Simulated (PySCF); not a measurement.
C2H5NOSi. Atoms are numbered in the order given.

```xyz
10

N     -0.3324     2.8635     0.0000
C      0.1975     1.8321     0.0000
C      0.8015     0.5104     0.0000
Si    -0.5042    -0.8686     0.0000
O      0.4073    -2.2639     0.0000
H      1.4442     0.3878    -0.8877
H      1.4442     0.3878     0.8877
H     -1.3546    -0.7445     1.2169
H     -1.3546    -0.7445    -1.2169
H     -0.0465    -3.1143     0.0000
```
Charge 0, spin multiplicity 1.

Geometry optimised at B3LYP-D3(BJ)/def2-SVP. This is a generated structure with no PubChem entry under its InChIKey; it may be hypothetical. The values are those of a single conformer.

Computed with PBE/def2-TZVP in PySCF.

ESP charges are fitted to the potential on shells at 1.4 to 2.0 van der Waals radii. Atomic charges (e):

```json
[
 {"atom": "N1", "IAO": "-0.25", "meta-Löwdin": "-0.23", "ESP fit": "[?]", "Löwdin": "0.06"},
 {"atom": "C2", "IAO": "0.13", "meta-Löwdin": "0.10", "ESP fit": "0.31", "Löwdin": "-0.24"},
 {"atom": "C3", "IAO": "-0.60", "meta-Löwdin": "-0.48", "ESP fit": "[?]", "Löwdin": "-0.35"},
 {"atom": "Si4", "IAO": "1.01", "meta-Löwdin": "0.86", "ESP fit": "[?]", "Löwdin": "0.18"},
 {"atom": "O5", "IAO": "-0.78", "meta-Löwdin": "-0.73", "ESP fit": "-0.65", "Löwdin": "-0.11"},
 {"atom": "H6", "IAO": "0.20", "meta-Löwdin": "0.17", "ESP fit": "0.17", "Löwdin": "0.17"},
 {"atom": "H7", "IAO": "0.20", "meta-Löwdin": "0.17", "ESP fit": "0.17", "Löwdin": "0.17"},
 {"atom": "H8", "IAO": "-0.14", "meta-Löwdin": "-0.11", "ESP fit": "[?]", "Löwdin": "-0.03"},
 {"atom": "H9", "IAO": "-0.14", "meta-Löwdin": "-0.11", "ESP fit": "[?]", "Löwdin": "-0.03"},
 {"atom": "H10", "IAO": "0.37", "meta-Löwdin": "0.35", "ESP fit": "0.43", "Löwdin": "0.18"}
]
```

Question: Fill in the missing entries. (An estimate is asked for; the answer gives what the named calculation found.)

Answer: 
- N1, ESP fit: -0.44
- C3, ESP fit: -0.33
- Si4, ESP fit: 0.58
- H8, ESP fit: -0.11
- H9, ESP fit: -0.11

Question: Give the Mayer and Wiberg (Löwdin basis) orders of the bonds. (Estimate from the structure and the level; the computed values follow.)

Answer: 
```tsv
bond	Mayer	Wiberg
N1–C2	3.12	3.31
C2–C3	1.03	1.39
C3–Si4	0.94	1.07
Si4–O5	1.22	1.71
C3–H6	0.91	0.81
C3–H7	0.91	0.81
Si4–H8	0.92	0.93
Si4–H9	0.92	0.93
O5–H10	0.88	1.02
```
